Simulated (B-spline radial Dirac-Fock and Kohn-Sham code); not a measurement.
**Magnetic form factor of the 5f shell of Cf³⁺**

System: Cf³⁺, 1s2 2s2 2p6 3s2 3p6 3d10 4s2 4p6 4d10 4f14 5s2 5p6 5d10 5f8 6s2 6p6 7s1 (not the ground configuration).

Input file task.json (cfg lists n, l and occupation; rrms is the nuclear radius in fm):

```json
{"items": [{
  "Z": 98,
  "q": 3,
  "cfg": [[1, 0, 2], [2, 0, 2], [2, 1, 6], [3, 0, 2], [3, 1, 6], [3, 2, 10], [4, 0, 2], [4, 1, 6], [4, 2, 10], [4, 3, 14], [5, 0, 2], [5, 1, 6], [5, 2, 10], [5, 3, 8], [6, 0, 2], [6, 1, 6], [7, 0, 1]],
  "A": 251,
  "rrms": 5.8435,
  "do": ["scatter"],
  "s": [0.0, 0.05, 0.1, 0.15, 0.2, 0.25, 0.3, 0.35, 0.4, 0.45, 0.5, 0.6, 0.7, 0.8, 0.9, 1.0, 1.1, 1.2, 1.4, 1.6, 1.8, 2.0, 2.5, 3.0, 3.5, 4.0, 5.0, 6.0],
  "pz": [0, 0.1, 0.2, 0.3, 0.4, 0.5, 0.6, 0.8, 1.0, 1.2, 1.4, 1.6, 1.8, 2.0, 2.5, 3.0, 4.0, 5.0, 7.0, 10.0, 15.0, 20.0, 30.0, 40.0, 60.0, 100.0],
  "hv_scatter": [1000, 2000, 5000, 17479.3, 30000, 50000, 100000, 500000]
}]}
```

Launch: `python xray_run.py task.json out`

The computed values come from a radial atomic solver: Dirac-Fock densities. ⟨j_K⟩ is the integral of the 5f radial density with the spherical Bessel function j_K(4πsr), s = sin θ/λ.

| s (Å⁻¹) | ⟨j0⟩ | ⟨j2⟩ | ⟨j4⟩ | ⟨j6⟩ |
| --- | --- | --- | --- | --- |
| 0 | 1.0000 | 0.0000 | 0.0000 | 0.0000 |
| 0.05 | 0.9751 | 0.0099 | 0.0000 | 0.0000 |
| 0.1 | 0.9043 | 0.0374 | 0.0007 | 0.0000 |
| 0.15 | 0.7986 | 0.0763 | 0.0030 | 0.0001 |
| 0.2 | 0.6723 | 0.1191 | 0.0083 | 0.0004 |
| 0.25 | 0.5400 | 0.1586 | 0.0170 | 0.0013 |
| 0.3 | 0.4134 | 0.1897 | 0.0290 | 0.0032 |
| 0.35 | 0.3005 | 0.2099 | 0.0431 | 0.0062 |
| 0.4 | 0.2055 | 0.2188 | 0.0581 | 0.0105 |
| 0.45 | 0.1296 | 0.2173 | 0.0726 | 0.0159 |
| 0.5 | 0.0720 | 0.2075 | 0.0856 | 0.0223 |
| 0.6 | 0.0031 | 0.1717 | 0.1042 | 0.0363 |
| 0.7 | -0.0219 | 0.1272 | 0.1113 | 0.0497 |
| 0.8 | -0.0221 | 0.0849 | 0.1081 | 0.0603 |
| 0.9 | -0.0112 | 0.0503 | 0.0976 | 0.0669 |
| 1 | 0.0023 | 0.0251 | 0.0829 | 0.0693 |
| 1.1 | 0.0140 | 0.0087 | 0.0667 | 0.0681 |
| 1.2 | 0.0222 | -0.0005 | 0.0509 | 0.0640 |
| 1.4 | 0.0280 | -0.0045 | 0.0250 | 0.0506 |
| 1.6 | 0.0242 | 0.0003 | 0.0086 | 0.0353 |

Radial moments of the shell: ⟨r²⟩ = 1.373, ⟨r⁴⟩ = 3.520, ⟨r⁶⟩ = 15.77 in powers of bohr.
